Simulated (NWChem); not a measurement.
Species: BH₄OCl; SMILES of its parts BCl.O

```xyz
7

B      0.8292    -0.4397     0.0000
H      1.4144    -0.6451    -1.0391
H      1.4144    -0.6451     1.0391
Cl    -0.1418     1.1276     0.0000
O     -0.3435    -1.6020     0.0000
H     -0.9079    -1.4319    -0.7711
H     -0.9079    -1.4319     0.7711
```
Atoms are numbered in this order, from 1.

Results from NWChem. Coordinates come from a PBE0/def2-SVP optimisation.

Predict the results for Hartree-Fock/pcseg-1. Quantities: highest occupied level (eV); orbital gap (eV); dipole (D).


```yaml
highest occupied level (eV): -11.07
orbital gap (eV): 13.89
dipole (D): 4.69
```
